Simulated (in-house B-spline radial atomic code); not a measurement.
RPA and G0W0 for Am⁺, [Rn] 5f7 7s1, highest spin, as one setting changes: the highest l of the empty states. Start: r2SCAN. A dash marks a level of low quasi-particle weight. Computed with a B-spline radial code for spherical atoms: all electrons, scalar-relativistic (spin-free one-electron X2C), finite nucleus, each spin shell either full or empty, empty states to the listed l with an (l + 1/2)⁻⁴ tail; G0W0 by contour deformation at full frequency.

Without the two-electron picture change, the correlation of inner shells comes somewhat too large for so heavy an element.

RPA overbinds a lone outer s electron by self-correlation, and G0W0 tends to as well.

```tsv
highest l of the empty states	RPA summed (Eh)	RPA extrapolated (Eh)	G0W0 level (eV)
5	-7.3968	-8.7861	7s up -12.357
6	?	?	?
7	-8.1884	-8.7548	7s up -12.341
8	-8.3473	-8.7242	7s up -12.338
9	?	?	?
10	-8.4993	-8.6754	7s up -12.336
11	-8.5365	-8.6616	7s up -12.335
```

Problem. What belongs in the row for 9?

Solution. RPA summed (Eh): -8.4412; RPA extrapolated (Eh): -8.6948; G0W0 level (eV): 7s up -12.336.

Problem. What belongs in the row for 6?

Solution. RPA summed (Eh): -7.9113; RPA extrapolated (Eh): -8.7948; G0W0 level (eV): 7s up -12.341.

Time and hardware: 7 timed runs behind this took 7 to 13 s of wall time each (median 10 s), on one thread (processor not recorded).
